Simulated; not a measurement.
Neutral radium inside a hard spherical wall (all orbitals vanish at R), configuration held at [Rn] 7s2 and not refilled when levels cross. Calculated with a radial shooting solver on a logarithmic mesh with Libxc functionals: scalar-relativistic Kohn-Sham, PBE, spin-unpolarised, spherical densities, point nucleus. Eigenvalues in eV, with the zero of energy where the potential of the charges vanishes at infinity; a dash marks a level that is unbound or too diffuse for the functional's potential to be trusted. A positive occupied level is held by the wall or, in an anion where self-interaction has pushed it up, behind a barrier. The pressure on the wall is -dE/dV.

R (bohr),E (hartree),kinetic (hartree),e(5d),e(6s),e(6p),e(7s),"e(6d, empty)","e(7p, empty)",pressure (GPa)
free,-24974.3111,28897.343,-69.202,-34.966,-16.579,-3.282,-1.312,-1.009,0
20,-24974.3111,28897.343,-69.202,-34.966,-16.579,-3.282,-1.312,-1.006,< 0.0001
8,-24974.2783,28897.549,-68.183,-33.975,-15.634,-2.312,-0.332,1.086,1.02
6,-24974.1247,28898.249,-66.194,-32.119,-13.923,0.650,1.893,6.261,11.1
5,-24973.8200,28899.564,-63.692,-29.944,-11.919,5.445,4.934,13.783,47.7
4,-24972.7768,28903.931,-57.616,-25.013,-6.959,18.983,12.724,32.737,281
3.5,-24971.3411,28909.575,-51.569,-20.098,-1.391,34.767,21.417,53.070,788
2.5,-24960.1148,28949.134,-25.282,7.054,33.306,128.16,72.867,163.85,9460
2,-24936.7631,29026.449,8.111,56.514,96.722,275.53,156.93,329.59,46900

Timing: 9 timed runs behind this took 0.21 to 0.25 s of wall time each (median 0.23 s), on one thread (processor not recorded).
